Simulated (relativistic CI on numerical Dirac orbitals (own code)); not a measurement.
## Inner-shell lines of Ra LX

Computed by Dirac-Coulomb-Breit CI, separate exchange-only KLI orbitals for each configuration, model QED, valence Slater integrals scaled by 0.9 (own radial code, finite nucleus).

Configuration list (outside the closed core 1s2 2s2 3s2 3p6 3d10): 2p6 4s, 2p5 4s2, 2p5 4s 4d, 2p5 4s 5s, 2p5 4p 4d, 2p6 4p, 2p5 4s 4p. Levels of other configurations are missing.

The table holds the strongest lines. The upper levels have an inner-shell vacancy. Auger decay, open to those above the ionisation limit, is not computed, and radiative decays to configurations outside the model are missing too. Absolute energies can be off by a few tenths of a per cent, and at this charge the scaling can make term splittings too narrow, so close lines can change order. LS names give the leading component, which can be well under half, for lower levels too. Brackets number the levels in order of energy.

| λ (Å) | Upper | Lower | A (s⁻¹) | gA (s⁻¹) |
| --- | --- | --- | --- | --- |
| 0.797099 | 2p5 4p 4d 2D_5/2 [61] | 2p6 4p 2P°_3/2 [3] | 1.40e+14 | 8.43e+14 |
| 0.796816 | 2p5 4p 4d 2P_3/2 [63] | 2p6 4p 2P°_3/2 [3] | 1.69e+14 | 6.74e+14 |
| 0.796593 | 2p5 4s 4d 2P°_3/2 [26] | 2p6 4s 2S_1/2 [1] | 1.85e+14 | 7.41e+14 |
| 0.796442 | 2p5 4p 4d 2D_5/2 [65] | 2p6 4p 2P°_3/2 [3] | 1.02e+15 | 6.10e+15 |
| 0.796432 | 2p5 4p 4d 2P_1/2 [44] | 2p6 4p 2P°_1/2 [2] | 1.38e+15 | 2.77e+15 |
| 0.796331 | 2p5 4p 4d 2D_3/2 [45] | 2p6 4p 2P°_1/2 [2] | 1.35e+15 | 5.40e+15 |
| 0.796269 | 2p5 4s 4d 2P°_3/2 [29] | 2p6 4s 2S_1/2 [1] | 1.23e+15 | 4.91e+15 |
| 0.796038 | 2p5 4s 4d 2P°_1/2 [30] | 2p6 4s 2S_1/2 [1] | 1.33e+15 | 2.67e+15 |
| 0.795954 | 2p5 4p 4d 2P_3/2 [68] | 2p6 4p 2P°_3/2 [3] | 4.71e+14 | 1.88e+15 |
| 0.795912 | 2p5 4p 4d 2D_5/2 [69] | 2p6 4p 2P°_3/2 [3] | 2.19e+14 | 1.31e+15 |
| 0.795842 | 2p5 4p 4d 2P_3/2 [70] | 2p6 4p 2P°_3/2 [3] | 6.75e+14 | 2.70e+15 |
| 0.795741 | 2p5 4p 4d 2S_1/2 [71] | 2p6 4p 2P°_3/2 [3] | 1.06e+15 | 2.12e+15 |
| 0.668041 | 2p5 4p 4d 2D_3/2 [94] | 2p6 4p 2P°_1/2 [2] | 9.19e+14 | 3.67e+15 |
| 0.667872 | 2p5 4p 4d 4D_3/2 [102] | 2p6 4p 2P°_3/2 [3] | 1.96e+14 | 7.84e+14 |
| 0.667787 | 2p5 4s 4d 4D°_1/2 [87] | 2p6 4s 2S_1/2 [1] | 9.60e+14 | 1.92e+15 |
| 0.667658 | 2p5 4p 4d 4D_3/2 [105] | 2p6 4p 2P°_3/2 [3] | 7.36e+14 | 2.94e+15 |
| 0.667635 | 2p5 4s 4d 2P°_3/2 [88] | 2p6 4s 2S_1/2 [1] | 9.40e+14 | 3.76e+15 |
| 0.667568 | 2p5 4p 4d 4P_1/2 [106] | 2p6 4p 2P°_3/2 [3] | 9.27e+14 | 1.85e+15 |
| 0.667559 | 2p5 4p 4d 2D_5/2 [107] | 2p6 4p 2P°_3/2 [3] | 8.81e+14 | 5.28e+15 |
| 0.667515 | 2p5 4p 4d 2P_1/2 [95] | 2p6 4p 2P°_1/2 [2] | 9.34e+14 | 1.87e+15 |

The run behind this needed 0.56 s of wall time on one thread (processor not recorded).
